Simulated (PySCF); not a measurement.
# Unknown compound

The spectra below were simulated for a compound C$_{5}$H$_{4}$F$_{4}$O.

¹H NMR (400 MHz, computed): δ 5.96 (m, 2H), 4.80 (m, 1H), 4.02 (m, 1H).

¹³C{¹H} NMR (computed): δ 168.3, 154.9, 134.5, 105.2, 87.7.

[PySCF 2.14: geometry from GFN2-xTB; shieldings: GIAO PBE0/pcSseg-1; fast rotation and ring inversion assumed for equivalent nuclei; no solvent model; single conformer; relativity neglected]

δ = σ(ref) − σ, references computed at the same level: ¹H (σref 31.72) and ¹³C (σref 186.93) vs TMS.

Which candidate is it?
A. C=C(OCF)C(F)=C(F)F
B. O=C(F)C1(C(F)(F)F)CC1
C. FC1=C(C(F)(F)F)COC1
D. C=C(O/C=C\F)C(F)(F)F
E. C/C=C(/C(=O)F)C(F)(F)F
F. FC1=COC[C@@H]1C(F)(F)F

Results:

A. 

1. The formula gives 2 degrees of unsaturation (no ring in the answer).
2. 5 carbon signals for 5 carbons: no two carbons are equivalent.
3. Carbon types of the structure: 3 × C, 2 × CH2, which accounts for all hydrogens.
4. δC 168.3, 134.5: fully substituted alkene carbon.
5. δC 154.9: alkene carbon bearing oxygen; an sp2 carbon further deshielded by the attached heteroatom.
6. δC 105.2: sp3 CH2 bonded to F and O; 2 electronegative neighbours deshield it.
7. δC 87.7: β carbon of an enol-ether or enamine type C=C; the O or N lone pair pushes π density onto this β carbon and shields it.
8. δH 5.96: hydrogen on an sp3 CH2 bonded to F and O; its carbon carries F and O, hence the downfield position.

The others: C=C(O/C=C\F)C(F)(F)F would give 4 signals for carbon-bound and other non-exchanging H, not 3; FC1=C(C(F)(F)F)COC1 would give 2 signals for carbon-bound and other non-exchanging H, not 3; O=C(F)C1(C(F)(F)F)CC1 would give 4 carbon signals, not 5; C/C=C(/C(=O)F)C(F)(F)F would give 2 signals for carbon-bound and other non-exchanging H, not 3; FC1=COC[C@@H]1C(F)(F)F would give 4 signals for carbon-bound and other non-exchanging H, not 3.

Splittings by ¹⁹F in the carbon and heteronuclear signals aren't shown, as no couplings were computed. Shifts are as computed. Against solution values, carbons near 30 ppm lie about +3 ppm off and those near 130 ppm about +5 ppm (rms about the fit 2.1 ppm; single classes can miss by 10 ppm). Of 1328 compounds with measured shifts, 309 miss one by over three times the rms of a fit or turn the order of signals round; such compounds aren't used in these exercises. Signals without a measured value on file couldn't be tested in this way; 1H shifts scatter by 0.2 ppm about their fit, and single ones miss by 0.5 ppm. No couplings were computed; multiplicities are counted from neighbouring protons, with m where these are inequivalent, close in shift, in a saturated or five-membered ring or joined by F or P, and br s for small geminal =CH2 splittings.

Time and hardware: 6 timed runs behind this (PBE0/pcSseg-1 NMR shielding; inputs of 14 atoms) took 22 to 36 s of wall time each (median 29 s), on one thread of various Arm Neoverse and Intel Xeon processors (where recorded). Some hosts were shared with other jobs, which can slow a run.
